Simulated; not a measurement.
Fl, 114 electrons, occupied as [Rn] 5f14 6d10 7s2 7p2 (a chosen configuration; the ground configuration is not known). All-electron calculation, scalar-relativistic Kohn-Sham, AM05, spin-polarised, spherical densities, finite nucleus; open shells are filled with parallel spins first (spin-orbit coupling, left out, can overturn this in heavy ions); Fermi nuclear charge, rms radius 6.1 fm (estimated from 0.836 A^(1/3) + 0.57 fm). Program: a radial shooting solver on a logarithmic mesh with Libxc functionals.

Radial electron density D(r) = 4 pi r^2 rho(r):

r (bohr)   D(r) (e/bohr)   spin D(r)
0.0005166          39.54  -0.0000996
0.0006063          46.76   -0.000116
0.0007172          55.44   -0.000136
0.0008416          64.82   -0.000155
0.0009876          75.29   -0.000176
0.001159           86.84   -0.000196
0.001371           100.0   -0.000214
0.001609           113.3   -0.000227
0.001888           127.1   -0.000231
0.002216           140.8   -0.000220
0.002621           154.4   -0.000185
0.003076           165.9   -0.000117
0.003609           175.0    3.11e-07
0.004236           180.9    0.000185
0.005011           182.8    0.000479
0.00588            180.3    0.000884
0.0069             174.0     0.00144
0.008097           165.2     0.00219
0.009579           156.2     0.00318
0.01124            151.1     0.00432
0.01319            152.9     0.00556
0.01548            163.9     0.00674
0.01817            183.7     0.00758
0.02149            209.6     0.00766
0.02522            231.0     0.00656
0.02959            240.7     0.00412
0.03473            234.0    0.000709
0.04108            213.5    -0.00260
0.04821            194.5    -0.00359
0.05657            191.1   -0.000967
0.06639            207.9     0.00469
0.07853            233.0      0.0100
0.09216            239.2     0.00981
0.1082             216.7     0.00387
0.1269             181.6    -0.00112
0.1501             164.4     0.00340
0.1762             176.2      0.0141
0.2068             188.3      0.0163
0.2426             170.1     0.00484
0.287              123.4   -0.000757
0.3368             86.95      0.0177
0.3953             77.26      0.0365
0.4638             80.37      0.0205
0.5443             75.60     -0.0102
0.6439             59.29     0.00924
0.7556             43.03      0.0769
0.8867             31.94       0.105
1.041              24.78      0.0369
1.231              18.75     -0.0647
1.445              13.60     -0.0540
1.695              9.293       0.121
1.989              6.009       0.394
2.353              3.601       0.644
2.762              2.128       0.743
3.241              1.239       0.691
3.803             0.7180       0.538
4.499             0.3903       0.346
5.279             0.1991       0.190
6.195            0.08807      0.0867
7.27             0.03246      0.0323
8.6             0.009025     0.00901
10.09           0.002066     0.00207
11.84          0.0003553    0.000355

D(r) has 5 maxima, at r = 0.00493, 0.0301, 0.0885, 0.207, 0.475 bohr, and minima at 0.0118, 0.0535, 0.150, 0.392 bohr, inside which lie 1.77, 10.43, 30.25, 62.87 electrons.

Time and hardware: the calculation behind this needed 0.45 s of wall time on one thread (processor not recorded).
